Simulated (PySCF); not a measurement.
## Basis-set dependence of population analyses: `CO[SiH2][GeH3]`

Species: CH8GeOSi.
Structure used (PBE0-D3(BJ)/def2-SVP), in Å, numbered top down from 1:
```xyz
12
CH8GeOSi angstrom
C      2.3599    0.2800    0.2723
O      0.9655    0.4126    0.2562
Si    -0.0694   -0.8265   -0.1623
Ge    -2.2686    0.0612   -0.0829
H      2.7630    0.0231   -0.7252
H      2.6950   -0.4959    0.9858
H      2.8032    1.2388    0.5811
H      0.2496   -1.3313   -1.5390
H      0.0801   -1.9820    0.7828
H     -3.2846   -1.0298   -0.4752
H     -2.4161    1.2346   -1.0681
H     -2.6161    0.5597    1.3311
```

PBE0 throughout (PySCF), one geometry, spherical d and f functions. One conformer (not necessarily the lowest) at the PBE0-D3(BJ)/def2-SVP geometry, without solvent, vibrations or thermal averaging. The calculation is non-relativistic, for germanium too. Atoms taken as equivalent share a column and are averaged.

Mulliken charges (e):

```csv
basis,functions,C1,O2,Si3,Ge4,H5/H6/H7,H8/H9,H10/H11/H12
STO-3G,45,-0.134,-0.365,+0.588,+0.161,+0.073,-0.128,-0.070
pcSseg-0,72,-0.289,-0.847,+0.675,-0.066,+0.219,-0.070,+0.004
6-31G,74,-0.205,-0.736,+0.691,+0.163,+0.167,-0.132,-0.050
6-31G*,94,-0.256,-0.579,+0.602,-0.228,+0.172,-0.094,+0.045
cc-pVDZ,113,+0.079,-0.434,+0.393,+0.067,+0.044,-0.072,-0.031
def2-SVP,118,+0.131,-0.515,+0.488,+0.090,+0.042,-0.091,-0.046
aug-cc-pVDZ,181,+0.911,-0.789,+0.085,-0.622,-0.219,+0.256,+0.187
def2-TZVP,195,-0.213,-0.349,+0.251,-0.025,+0.123,-0.035,+0.012
cc-pVTZ,249,-0.094,-0.320,+0.276,+0.175,+0.082,-0.051,-0.060
```

IAO charges (e):

```
      basis  functions      C1      O2     Si3     Ge4  H5/H6/H7   H8/H9  H10/H11/H12
     STO-3G         45  -0.263  -0.453  +0.591  +0.396    +0.120  -0.129       -0.123
   pcSseg-0         72  -0.214  -0.580  +0.581  +0.089    +0.137  -0.094       -0.033
      6-31G         74  -0.233  -0.586  +0.583  +0.160    +0.142  -0.100       -0.050
     6-31G*         94  -0.194  -0.622  +0.722  +0.135    +0.133  -0.137       -0.056
    cc-pVDZ        113  -0.192  -0.618  +0.705  +0.169    +0.133  -0.134       -0.065
   def2-SVP        118  -0.184  -0.617  +0.718  +0.173    +0.130  -0.139       -0.067
aug-cc-pVDZ        181  -0.201  -0.632  +0.709  +0.171    +0.137  -0.133       -0.064
  def2-TZVP        195  -0.201  -0.642  +0.749  +0.174    +0.137  -0.144       -0.068
    cc-pVTZ        249  -0.202  -0.637  +0.734  +0.174    +0.138  -0.140       -0.067
```

Hirshfeld charges (e):

| basis | functions | C1 | O2 | Si3 | Ge4 | H5/H6/H7 | H8/H9 | H10/H11/H12 |
| --- | --- | --- | --- | --- | --- | --- | --- | --- |
| STO-3G | 45 | +0.034 | -0.239 | +0.388 | +0.161 | +0.009 | -0.094 | -0.061 |
| pcSseg-0 | 72 | -0.024 | -0.252 | +0.323 | +0.214 | +0.038 | -0.086 | -0.067 |
| 6-31G | 74 | -0.014 | -0.267 | +0.296 | +0.203 | +0.041 | -0.077 | -0.063 |
| 6-31G* | 94 | -0.014 | -0.236 | +0.286 | +0.161 | +0.041 | -0.078 | -0.055 |
| cc-pVDZ | 113 | -0.031 | -0.215 | +0.298 | +0.196 | +0.039 | -0.085 | -0.065 |
| def2-SVP | 118 | -0.032 | -0.221 | +0.307 | +0.195 | +0.041 | -0.087 | -0.066 |
| aug-cc-pVDZ | 181 | -0.042 | -0.240 | +0.309 | +0.198 | +0.044 | -0.081 | -0.065 |
| def2-TZVP | 195 | -0.037 | -0.235 | +0.305 | +0.196 | +0.043 | -0.082 | -0.064 |
| cc-pVTZ | 249 | -0.039 | -0.228 | +0.302 | +0.199 | +0.043 | -0.082 | -0.067 |

ESP-fitted charges (e):

```
      basis  functions      C1      O2     Si3     Ge4  H5/H6/H7   H8/H9  H10/H11/H12
     STO-3G         45  -0.271  -0.227  +0.410  -0.037    +0.104  -0.083       -0.007
   pcSseg-0         72  -0.166  -0.454  +0.609  -0.054    +0.117  -0.129       -0.009
      6-31G         74  -0.091  -0.476  +0.557  -0.029    +0.096  -0.109       -0.010
     6-31G*         94  -0.219  -0.315  +0.487  -0.144    +0.113  -0.103       +0.019
    cc-pVDZ        113  -0.175  -0.287  +0.394  -0.013    +0.099  -0.089       -0.013
   def2-SVP        118  -0.143  -0.316  +0.431  -0.002    +0.094  -0.100       -0.018
aug-cc-pVDZ        181  -0.265  -0.246  +0.353  -0.009    +0.120  -0.077       -0.013
  def2-TZVP        195  -0.265  -0.250  +0.380  -0.013    +0.121  -0.086       -0.014
    cc-pVTZ        249  -0.248  -0.252  +0.375  -0.009    +0.116  -0.087       -0.014
```

Some averages cover members that differ in this geometry, most widely: H5/H6/H7, Mulliken in aug-cc-pVDZ -0.318 to -0.169; H5/H6/H7, IAO in 6-31G +0.131 to +0.165; H5/H6/H7, IAO in pcSseg-0 +0.126 to +0.158; H5/H6/H7, Mulliken in 6-31G +0.158 to +0.186 e.

Task: Which scheme is steadiest as the basis changes?

Result: Largest range over the bases for any column: Hirshfeld 0.10 e, ESP-fitted 0.26 e, IAO 0.31 e, Mulliken 1.20 e. Hirshfeld charges move least and Mulliken charges most, counted in e. Without the minimal STO-3G basis the ranges are Hirshfeld 0.05, ESP-fitted 0.26, IAO 0.17, Mulliken 1.20 e.

Task: How much do the charges still move between the two largest bases, def2-TZVP and cc-pVTZ?

Result: At most, over all atoms: Mulliken 0.200 e, IAO 0.015 e, Hirshfeld 0.007 e, ESP-fitted 0.017 e.

Task: What do the same runs give for the total energy, the frontier levels and the dipole moment?

Result: 
```csv
basis,energy (Eh),HOMO (eV),LUMO (eV),μ (D)
STO-3G,-2455.3835,-3.97,5.98,0.87
pcSseg-0,-2481.0992,-7.86,0.06,1.49
6-31G,-2483.6690,-7.73,0.24,1.41
6-31G*,-2483.8223,-7.93,0.23,1.20
cc-pVDZ,-2484.0978,-7.96,0.19,1.13
def2-SVP,-2483.6913,-8.03,0.20,1.20
aug-cc-pVDZ,-2484.1108,-8.09,-0.28,1.06
def2-TZVP,-2484.1938,-8.08,-0.13,1.15
cc-pVTZ,-2484.2289,-8.07,-0.05,1.09
```

The dipole is fixed by the density alone, so its range of 0.62 D shows that the density itself changes with the basis, not only its division among atoms.

Cost: 9 timed runs behind this (inputs of 12 atoms) took 3.8 to 35 s of wall time each (median 10 s), on one thread of Arm Neoverse V1. For example: PBE0/STO-3G NMR shielding, 3.8 s; PBE0/6-31G NMR shielding, 7.2 s; PBE0/6-31G* NMR shielding, 9.2 s; PBE0/cc-pVDZ NMR shielding, 11 s; PBE0/aug-cc-pVDZ NMR shielding, 21 s; PBE0/cc-pVTZ NMR shielding, 35 s. The times give a sense of scale, and aren't a controlled comparison. The hosts were shared, so the times are rough.
